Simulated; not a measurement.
Reactions of C2H6BClOSi (`C=C(O)B([SiH3])Cl`).

Calculated with an electronic-structure code (gas phase, PBE0-D4/def2-TZVP geometries, no zero-point term in ΔE). CCSD(T)/CBS adds triple-zeta CCSD(T) − MP2 to the extrapolated MP2 energy (def2 sets, frozen cores). This one scheme is used for every species. Functionals use def2-TZVPP. Elements past krypton have def2 core potentials. For Br, Ga, I outer-core shells are correlated without core-valence functions, which leaves a few kJ/mol of doubt a bond. Scalar relativity is left out up to krypton. One conformer a species, not always the lowest.

| reaction | PBE-D4 (kcal/mol) | CCSD/CBS(def2) (kcal/mol) | CCSD(T)/CBS(def2) (kcal/mol) |
| --- | --- | --- | --- |
| `C=C(O)B([SiH3])Cl` + `OF` → `OB([SiH3])Cl` + `C=C(O)F` | -110.6 | -118.4 | -116.1 |
| `C=C(O)B([SiH3])Cl` + `O[SiH](O)S` → `O[SiH](O)S[SiH3]` + `C=C(O)BCl` | -18.4 | -20.2 | -20.1 |
| `C=C(O)B([SiH3])Cl` + `CBNC` → `CBB([SiH3])Cl` + `C=C(O)NC` | 43.5 | 45.7 | 46.6 |
| `C=C(O)B([SiH3])Cl` + `C=C(N)Br` → `C=C(Br)N[SiH3]` + `C=C(O)BCl` | -12.9 | -17.3 | -16.8 |
| `C=C(O)B([SiH3])Cl` + `IC1CO1` → `[SiH3][C@H]1O[C@@H]1I` + `C=C(O)BCl` | -0.7 | -2.7 | -2.6 |
| `C=C(O)B([SiH3])Cl` + `[NH2][AlH][Cl]` → `[SiH3][NH][AlH][Cl]` + `C=C(O)BCl` | -13.1 | -17.4 | -16.8 |
| `C=C(O)B([SiH3])Cl` + `CC` → `CB([SiH3])Cl` + `C=C(C)O` | -2.9 | -3.5 | -2.9 |
| `C=C(O)B([SiH3])Cl` + `OCF` → `[SiH3]BCl` + `C=C(O)OCF` | 18.4 | 17.8 | 18.7 |
| `C=C(O)B([SiH3])Cl` + `OC(F)F` → `OC(F)B([SiH3])Cl` + `C=C(O)F` | 15.8 | 17.0 | 17.5 |
| `C=C(O)B([SiH3])Cl` + `C=[N][GaH][CH3]` → `C=C(O)BCl` + `[CH3][GaH]/[N]=C\[SiH3]` | -1.6 | -2.4 | -2.5 |

Largest T1 diagnostic: 0.015, for `[CH3][GaH]/[N]=C\[SiH3]`.

Wall times of runs on species here (3 to 13 atoms): PBE-D4/def2-TZVPP single point (26 runs), 0.35 to 4.9 s each on 2 to 4 threads, plus one NVIDIA H100 GPU for one of the runs; PBE0-D4/def2-TZVP vibrational analysis (18 runs), 3.3 s to 7.9 min each on 2 to 4 threads. They ran on various AMD EPYC, Arm Neoverse and Intel Xeon processors (where recorded). Some hosts and some GPUs were shared, and the program was a development build.
